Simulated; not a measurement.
An input meant for Cd2F2⁺ (charge 1, doublet).

```yaml
crystal:
  periodic: [false, false, false]
  atoms:
    - {symbol: Cd, position_ang: [0.781482, -0.739794, -0.019559]}
    - {symbol: Cd, position_ang: [-2.264184, 2.149232, 0.061995]}
    - {symbol: F, position_ang: [-0.666469, 0.650224, 0.033612]}
    - {symbol: F, position_ang: [2.149181, -2.059662, -0.076058]}
basis:
  gaussian: {orbitals: def2-SVP}
total_charge: 1
magnetization: {spin_polarized: true, initial_magnetization: 1}
hamiltonian: {xc: {name: HF}}
correlation: {method: mp2, frozen_orbitals: {Cd: 0}}
accuracy: high
output: {forces: true}
```

```sh
$ dft run in.yaml --threads 4 --pin off --events-out ev --progress --plain --max-ram 3916MiB
```

Problem. Predict how the program answers.

Solution. The program refused the input. Frozen orbitals are typed for one element alone, and the program wants a count for each (the count typed has to fit that element's core, too).
```
Functional definition: HF
Error: "frozen_orbitals" has no count for F
```

Cost: the run behind this (4 atoms in its input) lasted 0.05 s of wall time on 4 threads of Arm Neoverse V1. The host was shared, and the program was a development build.
